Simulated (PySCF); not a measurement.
PySCF input:

```python
from pyscf import gto, scf, dft

mol = gto.M(
    atom='''
    O    -2.29498845   -0.38450251    0.52044252
    C    -1.11923642   -0.13436138    0.22358043
    C     0.06915368    0.01046777   -0.01504621
    C     1.34764172    0.17449399   -0.27643776
    O     2.44560772    0.31497140   -0.50070003
    H    -2.99030809    0.25264660    0.24948128
    ''',
    basis='def2-tzvpd',
    charge=1,
    spin=0,
    verbose=4,
)

mf = dft.RKS(mol, xc='m062x').density_fit(auxbasis='def2-universal-jkfit')
mf.grids.level = 4
mf.conv_tol = 1e-9
mf.max_cycle = 100
mf.max_memory = 1500
mf.kernel()
if not mf.converged:
    mf = mf.newton()
    mf.kernel(mf.make_rdm1())
mf.analyze()
```

### Question
What final total energy does it print?

### Answer
-264.97908 Eh (M06-2X/def2-TZVPD).

It need not be the lowest isomer of its formula.
